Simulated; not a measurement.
Initial-state core-level shifts of the uranium ion U3+ when its valence configuration changes from [Rn] 5f3. Calculated with a radial shooting solver on a logarithmic mesh with Libxc functionals: scalar-relativistic Kohn-Sham, SCAN, spin-polarised, spherical densities, finite nucleus; open shells are filled with parallel spins first (spin-orbit coupling, left out, can overturn this in heavy ions); meta-GGA in the generalised Kohn-Sham scheme; Fermi nuclear charge, rms radius 5.8571 fm. Shifts are changes of the shell-averaged eigenvalues in eV (positive: less bound); the change of the density at the nucleus, which sets a Mossbauer isomer shift, is in e/bohr^3, on a base of 6.763e+06.

\begin{tabular}{lrrrrr}
valence & 1s & 2p & 5s & 6p & density at nucleus \\ \hline
5f2 7p1 & -8.179 & -8.487 & -8.586 & -5.462 & +108.7 \\
5f2.5 7p0.5 & -4.032 & -4.179 & -4.237 & -2.735 & +51.6 \\
7p3 & -26.069 & -27.153 & -27.209 & -16.221 & +388.6 \\
5f1.5 6d1 7s0.5 & -8.504 & -8.908 & -9.149 & -4.512 & +329.3 \\
5f2 6d1 & -4.899 & -5.132 & -5.362 & -2.506 & +101.3 \\
\end{tabular}

Timing: 6 timed runs behind this took 0.36 to 0.4 s of wall time each (median 0.38 s), on one thread (processor not recorded).
